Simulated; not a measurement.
Results of a calculation; reference values are marked as such.
In V, configuration [Kr] 4d9.

Code: a radial shooting solver on a logarithmic mesh with Libxc functionals. Model: Dirac Kohn-Sham, Wu-Cohen GGA, spin-unpolarised, spherical densities, finite nucleus; open shells are shared between the two j in proportion to 2j + 1; Fermi nuclear charge, rms radius 4.6156 fm.

Energy parts (eV):
total: -159957.274
kinetic: 168071.971
electron-nucleus: -386015.099
Hartree: 62278.136
exchange-correlation: -4292.282

Orbitals (lengths in bohr, moments of r in powers of bohr):
1s1/2: occ. 2; eigenvalue (eV) -27781.02; <1/r> 51.85; <r> 0.02972
2s1/2: occ. 2; eigenvalue (eV) -4200.518; <1/r> 12.00; <r> 0.1281
2p1/2: occ. 2; eigenvalue (eV) -3921.504; <1/r> 11.98; <r> 0.1084
2p3/2: occ. 4; eigenvalue (eV) -3710.593; <1/r> 11.19; <r> 0.1137
3s1/2: occ. 2; eigenvalue (eV) -836.7601; <1/r> 4.226; <r> 0.3485
3p1/2: occ. 2; eigenvalue (eV) -724.0468; <1/r> 4.135; <r> 0.3394
3p3/2: occ. 4; eigenvalue (eV) -685.9461; <1/r> 3.942; <r> 0.3506
3d3/2: occ. 4; eigenvalue (eV) -486.2521; <1/r> 3.785; <r> 0.3223
3d5/2: occ. 6; eigenvalue (eV) -478.4440; <1/r> 3.735; <r> 0.3258
4s1/2: occ. 2; eigenvalue (eV) -167.6857; <1/r> 1.653; <r> 0.8435
4p1/2: occ. 2; eigenvalue (eV) -130.6184; <1/r> 1.538; <r> 0.8927
4p3/2: occ. 4; eigenvalue (eV) -123.8154; <1/r> 1.477; <r> 0.9214
4d3/2: occ. 3.6; eigenvalue (eV) -65.6740; <1/r> 1.205; <r> 1.102
4d5/2: occ. 5.4; eigenvalue (eV) -64.7212; <1/r> 1.190; <r> 1.114
5s1/2: occ. 0; eigenvalue (eV) -45.1503; <1/r> 0.6297; <r> 2.076
5p1/2: occ. 0; eigenvalue (eV) -36.1187; <1/r> 0.5548; <r> 2.337
5p3/2: occ. 0; eigenvalue (eV) -35.1383; <1/r> 0.5393; <r> 2.397

The highest occupied level is 4d5/2 at -64.721 eV. The electron density at the nucleus is 1.746e+05 e/bohr^3.

Run time: the run behind this took 0.12 s of wall time on one thread (processor not recorded).
